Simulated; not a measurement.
Results of a calculation; reference values are marked as such.
Th, configuration [Rn] 6d2 7s2. Level of theory: Dirac Kohn-Sham, PBE, spin-unpolarised, spherical densities, point nucleus; open shells fill j = l - 1/2 first (a radial shooting solver on a logarithmic mesh with Libxc functionals).

Spin-orbit splittings of the eigenvalues, e(l+1/2) - e(l-1/2), with zeta = 2 splitting/(2l+1) and mean radii in bohr:

shell  occ.  splitting (eV)  zeta (eV)  <r> j=l-1/2  <r> j=l+1/2
2p        6            3435       2290      0.04745      0.05741
3p        6           786.8      524.5       0.1430       0.1610
3d       10           161.3      64.54       0.1390       0.1443
4p        6           202.8      135.2       0.3303       0.3663
4d       10           37.48      14.99       0.3643       0.3753
4f       14           9.554      2.730       0.3677       0.3732
5p        6           46.43      30.95       0.7288       0.8078
5d       10           6.831      2.732       0.9137       0.9420
6p        6           7.805      5.203        1.722        1.949
6d        2          0.5097     0.2039        3.082        3.262
7p        0          0.5779     0.3852        5.379        6.281

The calculation behind this took 0.31 s (wall time) on one thread (processor not recorded).
